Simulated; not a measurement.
Results of a calculation; reference values are marked as such.
Isoelectronic series with 14 electrons, each ion in its NIST ground configuration. Level of theory: scalar-relativistic Kohn-Sham, PBEsol, spin-unpolarised, spherical densities, finite nucleus; Fermi nuclear charge, rms radius of each element as measured or else 0.836 A^(1/3) + 0.57 fm (a radial shooting solver on a logarithmic mesh with Libxc functionals). Total energies (hartree) and mean radii <r> (bohr) (* marks an orbital that is empty in some or all of the ions):

ion	configuration	E (hartree)	4p*	4s*	3d*	3p	3s	2p	2s
Ba42+	[Ne] 3s2 3p2	-6519.6782	0.4867	0.4887	0.2238	0.2542	0.2622	0.09459	0.1082
Pm47+	[Ne] 3s2 3p2	-7860.7413	0.4376	0.4389	0.2016	0.2292	0.2359	0.08570	0.09763
Dy52+	[Ne] 3s2 3p2	-9346.3911	0.3971	0.3974	0.1834	0.2084	0.2138	0.07821	0.08863
Lu57+	[Ne] 3s2 3p2	-10984.3287	0.3632	0.3624	0.1680	0.1908	0.1950	0.07182	0.08085
Os62+	[Ne] 3s2 3p2	-12783.6869	0.3342	0.3322	0.1550	0.1757	0.1787	0.06629	0.07404
Tl67+	[Ne] 3s2 3p2	-14755.2465	0.3092	0.3060	0.1438	0.1626	0.1644	0.06145	0.06800
Rn72+	[Ne] 3s2 3p2	-16911.6838	0.2873	0.2828	0.1340	0.1512	0.1517	0.05718	0.06259
Pa77+	[Ne] 3s2 3p2	-19269.5774	0.2681	0.2621	0.1254	0.1410	0.1402	0.05338	0.05769
Cm82+	[Ne] 3s2 3p2	-21847.4352	0.2510	0.2435	0.1178	0.1320	0.1299	0.04996	0.05320
Md87+	[Ne] 3s2 3p2	-24669.8165	0.2357	0.2266	0.1109	0.1239	0.1204	0.04688	0.04906
Sg92+	[Ne] 3s2 3p2	-27766.7903	0.2219	0.2111	0.1048	0.1165	0.1117	0.04408	0.04520

Timing: 11 timed runs behind this needed 0.06 to 0.07 s of wall time each (median 0.06 s), on one thread (processor not recorded).
